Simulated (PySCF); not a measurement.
Substituent chemical shifts

Parent skeleton `[CH3:1][O:2][CH:3]([CH3:4])[SiH2:5][Cl:6]`; one hydrogen on atom 5 is replaced by X. Hydrogens on one atom are averaged.

[PySCF 2.14: geometry: GFN2-xTB; shieldings: GIAO PBE0/pcSseg-1; one computed conformer; one averaged value for each set of equivalent atoms; in vacuum; relativity neglected]

Chemical shifts δ = σref − σ; ¹³C (σ = 186.93 ppm), ²⁹Si (σ = 349.16 ppm), ¹H (σ = 31.72 ppm) vs TMS; ¹⁷O (σ = 336.08 ppm) against H2O; HCl for ³⁵Cl (σ = 949.78 ppm), all at this level.

(1) Order these by the shift of Si5, most shielded first.
A. X = COOCH3
B. X = OC2H5
C. X = propynyl
D. X = allyl
E. X = ethynyl
F. X = vinyl

(2) Order these by the shift of C4, most shielded first.
A. X = allyl
B. X = OC2H5
C. X = ethynyl

Results:

(1) C (-25.6 ppm), A (-23.4 ppm), E (-15.1 ppm), B (-13.3 ppm), F (-6.1 ppm), D (8.3 ppm).

(2) B (12.8 ppm), A (14.5 ppm), C (16.7 ppm).

Experimental scales use liquid or dissolved standards, which lie at an offset from isolated H2O (liquid H2O: subtract about 36 ppm).

Timing: 7 timed runs behind this (PBE0/pcSseg-1 NMR shielding; inputs of 17 to 22 atoms) took 33 to 90 s of wall time each (median 52 s), on one thread of Arm Neoverse V1 or Arm Neoverse V2. The hosts were shared with other jobs, which can slow a run.
